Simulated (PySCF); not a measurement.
Task: Write Cartesian coordinates for Ge(vinyl)2Cl2, `C=[CH][Ge]([Cl])([Cl])[CH]=C` as optimised with PBE0-D3(BJ)/def2-SVP.

Result: 
```
atom  x, y, z in Å
Ge1   -0.4520   -0.3857   -0.4601
C2    -0.7555   -0.6368    1.4229
C3    -1.4914    0.2002    2.1565
H4    -0.3079   -1.5280    1.8790
H5    -1.9570    1.0884    1.7166
H6    -1.6611    0.0283    3.2248
C7     1.3736   -0.2989   -1.0619
C8     1.9003    0.7869   -1.6315
H9     1.9813   -1.2009   -0.9210
H10    1.3072    1.6927   -1.7963
H11    2.9440    0.8114   -1.9623
Cl12  -1.4560    1.4345   -1.0649
Cl13  -1.3950   -2.0441   -1.4794
```

Any rigid rotation of these coordinates is as good. Atoms count from 1 in this order. Ge1 (germanium bonded to 2 C and 2 Cl) is distorted tetrahedral (angles from 107.0° to 117.5°). Of the pairs four or more bonds apart, H5···Cl12 is among the closest relative to their van der Waals radii: 2.85 Å, 97 % of the sum of Bondi's values.

Bonds between heavy atoms (Å): Ge1–C2 1.924, Ge1–C7 1.924, Ge1–Cl12 2.165, Ge1–Cl13 2.163, C2–C3 1.334, C7–C8 1.334.

Method: PBE0-D3(BJ)/def2-SVP geometry optimisation, gas phase (PySCF 2.14.0).

Point group: near Cs, missed by 0.18 Å at most; the miss may be what the optimiser left on a soft mode. No PBE0-D3(BJ)/def2-SVP frequencies stand behind this structure, so it isn't proved a minimum. The numbers are those of one conformer (C7–Ge1–C2–C3 124°, C2–Ge1–C7–C8 -117°, Ge1–C2–C3–H -1° and 179°, Ge1–C7–C8–H -1° and 180°).

The PBE0-D3(BJ)/def2-SVP geometry optimisation behind this (13 atoms in its input) took 5.4 min on one thread of Intel Xeon at 2.5 GHz, with a peak memory of 0.63 GiB. The host was shared with other jobs.
